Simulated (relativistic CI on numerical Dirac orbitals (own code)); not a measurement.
Db7+: computed level list

Calculated at this level of theory: Dirac-Coulomb-Breit CI, separate exchange-only KLI orbitals for each configuration, model QED (radiative potential, 1s self-energy scaled to tabulated hydrogen-like ionisation energies), unscaled Slater integrals (own radial code, finite nucleus).

Configuration list (outside the closed core [Xe] 4f14): 5d10 5f12 6s2 6p6, 5d10 5f14 6s2 6p4, 5d10 5f13 6s2 6p5, 5d10 5f12 6s2 6p5 6d, 5d10 5f11 6s2 6p6 6d, 5d10 5f13 6s2 6p4 6d, 5d10 5f11 6s2 6p6 7s, 5d10 5f13 6s2 6p4 7s, 5d10 5f14 6s 6p5, 5d10 5f12 6s2 6p5 6f, 5d10 5f14 6p6, 5d10 5f13 6s 6p6, 5d10 5f12 6s 6p6 6d, 5d10 5f13 6s2 6p4 7p, 5d10 5f11 6s2 6p6 7p, 5d9 5f13 6s2 6p6. Levels of other configurations are missing.

The lowest level is 5d10 5f12 6s2 6p6 3H_6, with 97 % of that term; Hund's rules for 5d10 5f12 6s2 6p6 give 3H with J = 6, in agreement.

```
No.         Configuration  Term  J   E (eV)    %       Next component (%)  Lifetime (s)
  1     5d10 5f12 6s2 6p6    3H  6   0.0000   97                     3 1I              
  2     5d10 5f12 6s2 6p6    3F  4   0.4236   57                    34 1G      1.51e+06
  3     5d10 5f12 6s2 6p6    1D  2   2.3313   49                    31 3F      9.08e+01
  4     5d10 5f12 6s2 6p6    3H  5   3.1122  100                               2.40e-03
  5     5d10 5f12 6s2 6p6    3F  3   3.6629   57  17 5d10 5f13 6s2 6p5 1F      5.38e-03
  6     5d10 5f12 6s2 6p6    1G  4   3.6708   33                    30 3H      5.81e-03
  7     5d10 5f12 6s2 6p6    3F  3   4.1286   40  37 5d10 5f13 6s2 6p5 1F      6.48e-03
  8     5d10 5f13 6s2 6p5    3F  4   4.1428   66  12 5d10 5f12 6s2 6p6 3F              
  9     5d10 5f13 6s2 6p5    3G  5   4.2626  100                                       
 10     5d10 5f12 6s2 6p6    3P  0   5.4035   70                    26 1S      2.18e+00
 11     5d10 5f12 6s2 6p6    3P  2   5.5740   47                    23 3F      5.38e-03
 12     5d10 5f13 6s2 6p5    1D  2   5.9401   36                    30 3D              
 13     5d10 5f12 6s2 6p6    1I  6   6.5853   97                     3 3H      5.94e-03
 14     5d10 5f12 6s2 6p6    3H  4   6.6716   64                    26 1G      1.63e-03
 15     5d10 5f13 6s2 6p5    3F  3   6.9199   55                    19 3G      3.99e-03
 16     5d10 5f12 6s2 6p6    3P  1   7.0735  100                               4.06e-03
 17     5d10 5f13 6s2 6p5    3F  2   7.7495   49                    39 3D              
 18     5d10 5f13 6s2 6p5    3D  1   8.7286  100                               5.41e-03
 19     5d10 5f13 6s2 6p5    3G  4   8.8049   48                    45 1G      1.38e-03
 20     5d10 5f12 6s2 6p6    1D  2   8.8669   46                    28 3P      1.35e-03
 21     5d10 5f14 6s2 6p4    3P  2  10.2088   64                    25 1D              
 22     5d10 5f14 6s2 6p4    1S  0  11.7452   39  21 5d10 5f12 6s2 6p6 3P              
 23     5d10 5f12 6s2 6p6    1S  0  14.8722   54  20 5d10 5f14 6s2 6p4 1S      7.48e-04
 24     5d10 5f13 6s2 6p5    3D  3  31.3511   58                    27 3F      3.96e-06
 25     5d10 5f13 6s2 6p5    1G  4  32.0134   39                    38 3G      3.84e-06
 26          5f11(4I°) 6d   5G°  6  33.4819   46                   16 5H°      5.25e-07
 27  5f12(3H) 6p5<4I°> 6d   5G°  6  33.8281   69                   13 5H°      9.56e-07
 28     5d10 5f13 6s2 6p5    3G  3  33.8514   75                    18 1F      4.36e-06
 29          5f11(4I°) 6d   5H°  7  33.8635   50                   15 3I°      4.97e-06
 30  5f12(3F) 6p5<4G°> 6d   5D°  4  34.2442   23                   16 3F°      2.67e-08
```

Energies count from the lowest computed level; ° marks odd parity; lifetimes are radiative, by E1, M1, E2 decay to levels of this space only; some are left blank where a channel outside the calculation adds to the decay or the decay crosses a small, uncertain gap. Percentages are summed over parent terms; the parents shown are those of the largest component, closed shells are left out there, and <> holds an intermediate term.

The mean weight of the leading LS term, summed over parents, in these 30 levels is 61 %, and that of the leading jj configuration (from the same eigenvectors) 83 %, so jj coupling describes them better and the LS labels are nominal.

At this charge configurations can still be misplaced by up to about 7 % of their energy. Terms inside the open d or f shell come out 10 to 20 % too wide with unscaled integrals. Levels and lines within the n = 5 or 6 shells can be off by up to 10 % or somewhat more, and those that change n by about 2 %, since core polarisation is missing. Levels that differ in their count of f electrons can be misplaced by several ten thousand cm⁻¹, since the correlation energy of f electrons is missing or only estimated; rates across such gaps can be off by orders of magnitude.

LS names give the leading component of a level, which can be under half, so a name can repeat, a term be missing and a line seem to break the LS rules.

Run time: the run behind this took 6.6 s (wall time) on one thread (processor not recorded).
